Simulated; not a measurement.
C2H7BOS, singlet: a saddle search.

in.yaml

```yaml
crystal:
  periodic: [false, false, false]
  atoms:
    - {symbol: B, position_ang: [-0.409500, 0.012600, 0.982000]}
    - {symbol: O, position_ang: [0.025700, 1.008400, -0.072300]}
    - {symbol: C, position_ang: [0.803100, 0.839400, -1.259300]}
    - {symbol: S, position_ang: [-0.390100, 1.016100, 2.374100]}
    - {symbol: H, position_ang: [0.166800, 1.740200, 0.760000]}
    - {symbol: C, position_ang: [-0.732400, -1.468900, 0.559600]}
    - {symbol: H, position_ang: [0.749000, 1.756700, -1.844400]}
    - {symbol: H, position_ang: [0.377600, 0.014600, -1.828800]}
    - {symbol: H, position_ang: [1.843400, 0.615700, -1.012800]}
    - {symbol: H, position_ang: [-1.437900, -1.500400, -0.270000]}
    - {symbol: H, position_ang: [-1.161800, -2.040800, 1.377200]}
    - {symbol: H, position_ang: [0.166100, -1.993500, 0.234700]}
basis:
  gaussian: {orbitals: def2-SVP}
hamiltonian: {xc: pbe0, dispersion: d4}
saddle:
  max_steps: 30
```

Run by:

```bash
dft run in.yaml --threads 8 --pin off --events-out ev --progress --plain --max-ram 19148MiB
```

Output of the program:

```
Functional definition: PBE0
  name "PBE0"
  cite "Adamo & Barone, J. Chem. Phys. 110, 6158 (1999) doi:10.1063/1.478522"
  cite "Perdew, Burke & Ernzerhof, Phys. Rev. Lett. 77, 3865 (1996) doi:10.1103/PhysRevLett.77.3865"
  parent pbe
  parameter a = 0.25
  parameter kappa = 0.804
  parameter beta = 0.06672455060314922
  exchange = (1 - a)*pbe_x(kappa = kappa, mu = beta*pi^2/3) + a*exact_x
  correlation = pbe_c(beta = beta)
1197 factors; integrals over basis functions are off by at most 3.0e-4 eV
mean field evaluation 1: about -15725.1798 eV, gradient 4.9e1 eV
mean field evaluation 2: about -15724.5658 eV, gradient 5.1e1 eV
mean field evaluation 4: about -15730.7246 eV, gradient 2.4e0 eV
mean field evaluation 8: about -15730.7863 eV, gradient 2.1e-1 eV
mean field evaluation 16: about -15730.7865 eV, gradient 4.7e-5 eV
mean field -15730.78645317 eV, -578.0957394440 hartree, gradient 4.7e-5 eV, S^2 0.000000; 0 other end points of the search recorded, 0 dependent functions left out
the calculation of the forces begins
reference -15730.78647978 eV, -578.0957404220 hartree; 24, 24 occupied and 85, 85 virtual orbitals, 1197 factors
saddle search: the rotation starts from a random direction (saddle.seed = 0)
these checks for a lower state are left out or cut short: stability, starts, cluster_reference, orbital_swaps, neighbouring_geometries, increment
1197 factors; integrals over basis functions are off by at most 2.9e-4 eV
mean field -15730.79170838 eV, -578.0959325695 hartree, gradient 3.0e-6 eV, S^2 0.000000; 0 other end points of the search recorded, 0 dependent functions left out
the calculation of the forces begins
reference -15730.79173498 eV, -578.0959335471 hartree; 24, 24 occupied and 85, 85 virtual orbitals, 1197 factors
these checks for a lower state are left out or cut short: stability, starts, cluster_reference, orbital_swaps, neighbouring_geometries, increment
1197 factors; integrals over basis functions are off by at most 3.0e-4 eV
mean field -15730.78767537 eV, -578.0957843591 hartree, gradient 1.6e-6 eV, S^2 0.000000; 0 other end points of the search recorded, 0 dependent functions left out
the calculation of the forces begins
reference -15730.78770199 eV, -578.0957853373 hartree; 24, 24 occupied and 85, 85 virtual orbitals, 1197 factors
these checks for a lower state are left out or cut short: stability, starts, cluster_reference, orbital_swaps, neighbouring_geometries, increment
1197 factors; integrals over basis functions are off by at most 3.0e-4 eV
mean field evaluation 32: about -15730.7845 eV, gradient 3.7e-4 eV
mean field -15730.78449532 eV, -578.0956674945 hartree, gradient 1.6e-6 eV, S^2 0.000000; 0 other end points of the search recorded, 0 dependent functions left out
the calculation of the forces begins
[...]
these checks for a lower state are left out or cut short: stability, starts, cluster_reference, orbital_swaps, neighbouring_geometries, increment
1197 factors; integrals over basis functions are off by at most 2.9e-4 eV
mean field -15730.78711160 eV, -578.0957636410 hartree, gradient 2.3e-6 eV, S^2 0.000000; 0 other end points of the search recorded, 0 dependent functions left out
the calculation of the forces begins
reference -15730.78713822 eV, -578.0957646192 hartree; 24, 24 occupied and 85, 85 virtual orbitals, 1197 factors
these checks for a lower state are left out or cut short: stability, starts, cluster_reference, orbital_swaps, neighbouring_geometries, increment
1197 factors; integrals over basis functions are off by at most 3.0e-4 eV
mean field -15730.78488748 eV, -578.0956819059 hartree, gradient 2.0e-6 eV, S^2 0.000000; 0 other end points of the search recorded, 0 dependent functions left out
the calculation of the forces begins
reference -15730.78491409 eV, -578.0956828837 hartree; 24, 24 occupied and 85, 85 virtual orbitals, 1197 factors
saddle step   1: F+E_penalty+E_count = -15730.98523405 eV  max|allowed force component| = 7.989e-1 eV/Å  curvature = -5.0496 eV/Å²  mode residual = 9.05e-2 eV/Å²  Δτ_max = 0.0000 Å  (20 rotations, 22 force calls, 339 SCF iters)  cluster: 3 rotations left out, max|force component along them| = 6.661e-8 eV/Å
saddle step   2: F+E_penalty+E_count = -15731.01545303 eV  max|allowed force component| = 4.356e-1 eV/Å  curvature = -5.2358 eV/Å²  mode residual = 7.56e-1 eV/Å²  Δτ_max = 0.0767 Å  (1 rotations, 3 force calls, 61 SCF iters)  cluster: 3 rotations left out, max|force component along them| = 4.725e-8 eV/Å
saddle step   3: F+E_penalty+E_count = -15731.02557443 eV  max|allowed force component| = 2.351e-1 eV/Å  curvature = -5.3720 eV/Å²  mode residual = 4.22e-1 eV/Å²  Δτ_max = 0.0188 Å  (1 rotations, 3 force calls, 69 SCF iters)  cluster: 3 rotations left out, max|force component along them| = 3.106e-8 eV/Å
saddle step   4: F+E_penalty+E_count = -15731.02788688 eV  max|allowed force component| = 1.634e-1 eV/Å  curvature = -5.6034 eV/Å²  mode residual = 3.07e-1 eV/Å²  Δτ_max = 0.0114 Å  (1 rotations, 3 force calls, 69 SCF iters)  cluster: 3 rotations left out, max|force component along them| = 3.231e-8 eV/Å
saddle step   5: F+E_penalty+E_count = -15731.03110999 eV  max|allowed force component| = 1.749e-1 eV/Å  curvature = -6.2407 eV/Å²  mode residual = 5.51e-1 eV/Å²  Δτ_max = 0.0260 Å  (1 rotations, 3 force calls, 68 SCF iters)  cluster: 3 rotations left out, max|force component along them| = 3.071e-8 eV/Å
saddle step   6: F+E_penalty+E_count = -15731.03476923 eV  max|allowed force component| = 3.127e-1 eV/Å  curvature = -6.9811 eV/Å²  mode residual = 6.67e-1 eV/Å²  Δτ_max = 0.0447 Å  (1 rotations, 3 force calls, 67 SCF iters)  cluster: 3 rotations left out, max|force component along them| = 6.690e-8 eV/Å
saddle step   7: F+E_penalty+E_count = -15731.03859657 eV  max|allowed force component| = 2.440e-1 eV/Å  curvature = -7.2645 eV/Å²  mode residual = 7.77e-1 eV/Å²  Δτ_max = 0.0252 Å  (1 rotations, 3 force calls, 68 SCF iters)  cluster: 3 rotations left out, max|force component along them| = 4.593e-8 eV/Å
saddle step   8: F+E_penalty+E_count = -15731.04119123 eV  max|allowed force component| = 1.711e-1 eV/Å  curvature = -7.2336 eV/Å²  mode residual = 7.40e-1 eV/Å²  Δτ_max = 0.0260 Å  (1 rotations, 3 force calls, 61 SCF iters)  cluster: 3 rotations left out, max|force component along them| = 5.692e-8 eV/Å
saddle step   9: F+E_penalty+E_count = -15731.04251706 eV  max|allowed force component| = 9.423e-2 eV/Å  curvature = -7.0601 eV/Å²  mode residual = 6.71e-1 eV/Å²  Δτ_max = 0.0262 Å  (1 rotations, 3 force calls, 61 SCF iters)  cluster: 3 rotations left out, max|force component along them| = 6.218e-8 eV/Å
saddle step  10: F+E_penalty+E_count = -15731.04245669 eV  max|allowed force component| = 8.722e-2 eV/Å  curvature = -6.6906 eV/Å²  mode residual = 8.69e-1 eV/Å²  Δτ_max = 0.0387 Å  (1 rotations, 3 force calls, 60 SCF iters)  cluster: 3 rotations left out, max|force component along them| = 9.881e-8 eV/Å
saddle step  11: F+E_penalty+E_count = -15731.04369158 eV  max|allowed force component| = 7.467e-2 eV/Å  curvature = -6.6725 eV/Å²  mode residual = 4.21e-1 eV/Å²  Δτ_max = 0.0111 Å  (1 rotations, 3 force calls, 55 SCF iters)  cluster: 3 rotations left out, max|force component along them| = 1.105e-7 eV/Å
saddle step  12: F+E_penalty+E_count = -15731.04382131 eV  max|allowed force component| = 3.153e-2 eV/Å  curvature = -6.7009 eV/Å²  mode residual = 4.45e-1 eV/Å²  Δτ_max = 0.0026 Å  (1 rotations, 5 force calls, 84 SCF iters)  cluster: 3 rotations left out, max|force component along them| = 5.210e-8 eV/Å
saddle step  13: F+E_penalty+E_count = -15731.04422909 eV  max|allowed force component| = 2.259e-2 eV/Å  curvature = -6.7993 eV/Å²  mode residual = 3.21e-1 eV/Å²  Δτ_max = 0.0182 Å  (1 rotations, 7 force calls, 128 SCF iters)  cluster: 3 rotations left out, max|force component along them| = 5.226e-8 eV/Å
saddle step  14: F+E_penalty+E_count = -15731.04455861 eV  max|allowed force component| = 1.491e-2 eV/Å  curvature = -6.8088 eV/Å²  mode residual = 3.69e-1 eV/Å²  Δτ_max = 0.0402 Å  (1 rotations, 7 force calls, 120 SCF iters)  cluster: 3 rotations left out, max|force component along them| = 5.089e-8 eV/Å
saddle step  15: F+E_penalty+E_count = -15731.04461077 eV  max|allowed force component| = 5.199e-3 eV/Å  curvature = -6.8136 eV/Å²  mode residual = 2.05e-1 eV/Å²  Δτ_max = 0.0069 Å  (1 rotations, 5 force calls, 82 SCF iters)  cluster: 3 rotations left out, max|force component along them| = 9.250e-8 eV/Å
saddle step  16: F+E_penalty+E_count = -15731.04461977 eV  max|allowed force component| = 3.697e-3 eV/Å  curvature = -6.8077 eV/Å²  mode residual = 2.03e-1 eV/Å²  Δτ_max = 0.0026 Å  (1 rotations, 12 force calls, 184 SCF iters)  cluster: 3 rotations left out, max|force component along them| = 5.152e-7 eV/Å
saddle search: the force at step 17 is within saddle.f_tol, and the search now checks the order of the point unasked, as it does wherever a lone molecule whose rigid rotations it leaves out would converge (saddle.isolated_cluster): at most 100 rotations across the mode and 202 force calls, two more next to a line or behind a second negative curvature, two more where it reads a positive, two for each turn that reads one and six more at each negative that it reads, and up to 22 at one that stands (24 where saddle.amplitude is under 0.005 Å), over each length that the point is read over (saddle.order_check: false declines the check)
saddle search: the rotation starts from a random direction (saddle.seed = 0)
saddle step  17: F+E_penalty+E_count = -15731.04465561 eV  max|allowed force component| = 5.563e-3 eV/Å  curvature = -7.0632 eV/Å² (error put at 0.0084; -7.0714 at half of saddle.amplitude)  mode residual = 1.03e-1 eV/Å²  Δτ_max = 0.0230 Å  (1 rotations, 36 force calls, 534 SCF iters)  order check (unasked): unresolved, curvature across the mode = +0.0606 eV/Å² (26 force calls)  cluster: 3 rotations left out, max|force component along them| = 4.803e-8 eV/Å
saddle search: converged; its order check could not tell the order of the point: after 22 rotations it read +0.061 eV/Å² across the mode with a residual of 9.09e-2 eV/Å², and holds the second-lowest curvature to +0.061 eV/Å² at the most. That shows no second curvature under the negative of saddle.curvature_tol, and does not show that there is none
Total energy: -15731.04468197 eV, -578.1052291772 hartree
Atom 0 at    -0.417094     0.036446     0.942442 Å, force     0.000809     0.001649     0.000005 eV/Å
Atom 1 at    -0.125358     1.039768    -0.152842 Å, force     0.000620    -0.000312    -0.000474 eV/Å
Atom 2 at     0.791634     0.813821    -1.217127 Å, force    -0.000628     0.001685     0.002525 eV/Å
Atom 3 at    -0.225105     0.997890     2.374662 Å, force     0.000010    -0.001249    -0.001708 eV/Å
Atom 4 at     0.090793     1.697536     0.764942 Å, force    -0.000643    -0.000193    -0.000182 eV/Å
Atom 5 at    -0.737312    -1.432462     0.527877 Å, force    -0.000105    -0.004554    -0.002243 eV/Å
Atom 6 at     0.786846     1.694392    -1.871900 Å, force     0.000318     0.000135    -0.000364 eV/Å
Atom 7 at     0.459961    -0.064470    -1.787106 Å, force    -0.000817    -0.001139    -0.000449 eV/Å
Atom 8 at     1.807181     0.641034    -0.827393 Å, force     0.000216    -0.000428     0.000112 eV/Å
Atom 9 at    -1.522506    -1.470411    -0.246136 Å, force     0.004384    -0.000186     0.004792 eV/Å
Atom 10 at    -1.065161    -2.029747     1.388871 Å, force     0.001397     0.002237    -0.004668 eV/Å
Atom 11 at     0.156121    -1.923698     0.103712 Å, force    -0.005563     0.002355     0.002654 eV/Å
Dipole moment:     0.289004    -0.139593    -0.967953 e Å

[the SCF lines of later steps are left out]
```

The lines “mean field evaluation” count trial sets of orbitals through the whole run, from several starts and some on an approximate energy, so they need not fall steadily or lie above the final value.

Hardware: 8 CPU threads of an Arm Neoverse V2, shared host. Wall time about 60 s.


The run ended normally. No guess of the unstable mode was given, so the search starts along a random direction and may reach another saddle than the intended one.